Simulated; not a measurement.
One change: `C=C(C)S[SiH3]` becomes `C=C(C)[SiH2]F`.

PBE0-D4/def2-TZVP geometries, multiplicity 1. Each molecule was computed in one conformer, which needn't be the lowest.

| property | `C=C(C)S[SiH3]` |
| --- | --- |
| HOMO–LUMO gap (ωB97M-V/def2-TZVPP) / eV | 10.83 |
| HOMO–LUMO gap (PBE/def2-TZVPP) / eV | 4.47 |
| LUMO energy (B3LYP/def2-TZVPP) / eV | -0.60 |
| size of the dipole moment (ωB97M-V/def2-TZVPP) / D | 1.35 |
| LUMO energy (PBE/def2-TZVPP) / eV | -1.38 |
| HOMO energy (PBE0/def2-TZVPP) / eV | -7.04 |

(1) Give the same properties after the change, and the shifts. (Best estimate.)

## Answers

(1) The calculation gave: 
```tsv
property	`C=C(C)[SiH2]F`	shift
HOMO–LUMO gap (ωB97M-V/def2-TZVPP) / eV	11.72	0.89
HOMO–LUMO gap (PBE/def2-TZVPP) / eV	5.27	0.80
LUMO energy (B3LYP/def2-TZVPP) / eV	-0.59	0.01
size of the dipole moment (ωB97M-V/def2-TZVPP) / D	1.78	0.43
LUMO energy (PBE/def2-TZVPP) / eV	-1.37	0.01
HOMO energy (PBE0/def2-TZVPP) / eV	-7.76	-0.72
```

Dipoles are sizes alone; their direction can turn.

B3LYP here is the variant with VWN-RPA as its local correlation; programs differ in this.

Positive LUMOs are unbound, so they and the gaps depend on the basis.

Wall-clock times of runs on species here (12 to 13 atoms): PBE0-D4/def2-TZVPP single point (2 runs), 2.2 to 4.5 s each; wB97M-V/def2-TZVPP single point (2 runs), 9 to 17 s each; PBE0-D4/def2-TZVP relaxation (2 runs), 22 s to 1.7 min each. They ran on 4 threads of Arm Neoverse V1 or Arm Neoverse V2. The hosts were shared, so the times are rough. The program was a development build.
